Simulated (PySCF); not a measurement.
Orbital gap (eV) of eight compounds of closed-shell metals: PBE beside PBE0, computed with PySCF for isolated molecules in the bases named; differences from unrounded values. The eight are the first of their class met in an unordered collection, after screening for sound electronic states; none was chosen by its value. Each molecule has one DFT geometry for both levels.

```
molecule                                                                                                                                       basis  PBE0   PBE  difference
-----------------------------------------------------------------------------------------------------------------------------------------  ---------  ----  ----  ----------
C3H6AlCl, SMILES C=[CH][Al]([CH3])[Cl]                                                                                                     def2-TZVP  6.61  4.45       -2.17
Al(Me)(OH)(PH2) (CH6AlOP), SMILES [CH3][Al]([OH])[PH2]                                                                                     def2-TZVP  6.63  4.76       -1.86
Zn(F)(OSiH3) (FH3OSiZn), SMILES [Zn]([O][SiH3])[F]                                                                                         def2-TZVP  6.95  4.55       -2.40
Al(Cl)3(NH3) (AlCl3H3N), SMILES N.[Cl][Al]([Cl])[Cl] (of its parts, which are bonded in the computed structure), neutral, multiplicity 1   def2-TZVP  8.03  5.79       -2.24
Ga(F)(OH)2(OH2) (FGaH4O3), SMILES O.[OH][Ga]([OH])[F] (of its parts, which are bonded in the computed structure), neutral, multiplicity 1  def2-TZVP  8.15  5.44       -2.71
C2H7GaO, SMILES [GaH]([CH3])[O]C                                                                                                           def2-TZVP  6.88  4.65       -2.23
Al(H)2(Me)(MeCN) (C₃H₈AlN), SMILES CC#N.[CH3][AlH2] (of its parts, which are bonded in the computed structure), neutral, multiplicity 1    def2-TZVP  6.04  3.80       -2.25
Mg(F)(NMe2) (C2H6FMgN), SMILES C[N]([Mg][F])C                                                                                              def2-TZVP  4.39  2.42       -1.97
```

PBE lies below PBE0 in 8 and above it in 0 of the eight; the mean signed difference is -2.23 and the largest -2.71 eV.
